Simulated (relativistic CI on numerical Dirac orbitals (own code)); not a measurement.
Es⁸²⁺: q coefficients and field-shift factors

Computed by Dirac-Coulomb-Breit CI, orbitals from a KLI potential per configuration, derivatives by finite differences, unscaled Slater integrals, QED left out (own radial code, finite nucleus).

CI space (outside the closed core [Ne]): 3s2 3p5, 3s2 3p4 3d, 3s 3p6, 3s2 3p3 3d2, 3s 3p5 3d, 3p5 3d2, 3s 3p4 3d2, 3p6 3d. Levels of other configurations are missing.

With x = (α/α₀)² − 1 an excitation energy changes as ω = ω₀ + qx; K = 2q/ω₀ is the relative enhancement. Terms are leading LS components, so labels can repeat. The field-shift factor is F = δν/δ⟨r²⟩ for the transition from the lowest level.

Lowest level 3s2 3p5 2P°_3/2.

```tsv
Level	ω₀ (cm⁻¹)	q (cm⁻¹)	K	F (GHz/fm²)
3s2 3p4 3d 2D_3/2	2832783	294400	0.208	182
3s2 3p4 3d 4D_5/2	2914729	293700	0.202	189
3s2 3p4 3d 4P_1/2	2925085	302900	0.207	153
3s2 3p4 3d 2F_7/2	2929681	266400	0.182	194
3s2 3p4 3d 2D_3/2	3189544	306900	0.192	205
3s2 3p4 3d 2F_7/2	5285534	2.827e+06	1.07	462
3s2 3p4 3d 4F_9/2	5304371	2.814e+06	1.06	481
3s2 3p4 3d 2P_1/2	5421246	2.866e+06	1.06	343
3s2 3p4 3d 2D_5/2	5659684	2.858e+06	1.01	470
3s2 3p4 3d 2P_3/2	5747860	2.869e+06	0.998	474
3s2 3p4 3d 2D_5/2	5801050	2.87e+06	0.99	442
3s2 3p3 3d2 4F°_3/2	5815664	609300	0.21	431
3s2 3p3 3d2 2F°_5/2	5894058	608000	0.206	417
3s2 3p3 3d2 2G°_7/2	5898334	587100	0.199	441
3s2 3p3 3d2 4D°_1/2	5903710	618200	0.209	388
3s2 3p3 3d2 2P°_3/2	6214363	649000	0.209	435
3s2 3p3 3d2 4G°_9/2	8220823	3.12e+06	0.759	708
3s2 3p3 3d2 4F°_7/2	8285503	3.138e+06	0.757	687
3s2 3p3 3d2 2H°_11/2	8428268	3.112e+06	0.738	719
3s2 3p3 3d2 4D°_3/2	8429023	3.177e+06	0.754	624
3s2 3p3 3d2 2F°_5/2	8430585	3.162e+06	0.75	660
3s2 3p3 3d2 4P°_1/2	8436541	3.176e+06	0.753	638
3s2 3p3 3d2 4D°_5/2	8440236	3.171e+06	0.751	690
```

At this charge energies of transitions that change n are usually good to better than 1 %, and those within a shell (Δn = 0) to a few per cent.
